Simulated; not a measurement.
Task: Species: Fr III. Configuration: [Hg] 6p5. All-electron calculation, Dirac Kohn-Sham, LDA (Slater exchange, Perdew-Zunger correlation), spin-unpolarised, spherical densities, finite nucleus; open shells fill j = l - 1/2 first; Fermi nuclear charge, rms radius 5.6951 fm. Program: a radial shooting solver on a logarithmic mesh with Libxc functionals. Some entries of the table are withheld. Estimate them.

orbital  occ.  eigenvalue (eV)  <r> (bohr)
1s1/2       2        -101040.5     0.01481
2s1/2       2        -18482.13     0.06152
2p1/2       2              (1)     0.05013
2p3/2       4              (2)     0.05968
3s1/2       2              (3)      0.1600
3p1/2       2        -4259.882      0.1507
3p3/2       4        -3600.698      0.1680
3d3/2       4        -3092.937      0.1453
3d5/2       6        -2955.435      0.1505
4s1/2       2        -1116.538      0.3503
4p1/2       2        -978.8573      0.3497
4p3/2       4        -811.8354      0.3853
4d3/2       4        -587.8704      0.3852
4d5/2       6        -556.7811      0.3962
4f5/2       6        -263.6578      0.3945
4f7/2       8        -256.0323      0.4002
5s1/2       2        -236.6304      0.7502
5p1/2       2        -185.8233         (4)
5p3/2       4        -149.7473         (5)
5d3/2       4         -76.2176       1.015
5d5/2       6         -71.2099       1.048
6s1/2       2         -43.7364       1.737
6p1/2       2              (6)       1.981
6p3/2       3              (7)       2.223
7s1/2       0         -12.1354       4.010
6d3/2       0         -11.4543         (8)
6d5/2       0         -11.0646         (9)
7p1/2       0          -8.9690       4.729
7p3/2       0          -8.0050       5.190
5f5/2       0          -7.0747       2.787
5f7/2       0          -6.9076       2.878

Result: 
(1) 2p1/2 eigenvalue (eV): -17806.87
(2) 2p3/2 eigenvalue (eV): -14901.14
(3) 3s1/2 eigenvalue (eV): -4569.922
(4) 5p1/2 <r> (bohr): 0.7884
(5) 5p3/2 <r> (bohr): 0.8717
(6) 6p1/2 eigenvalue (eV): -30.6178
(7) 6p3/2 eigenvalue (eV): -25.5182
(8) 6d3/2 <r> (bohr): 3.248
(9) 6d5/2 <r> (bohr): 3.345

The run behind this took 0.18 s (wall time) on one thread (processor not recorded).
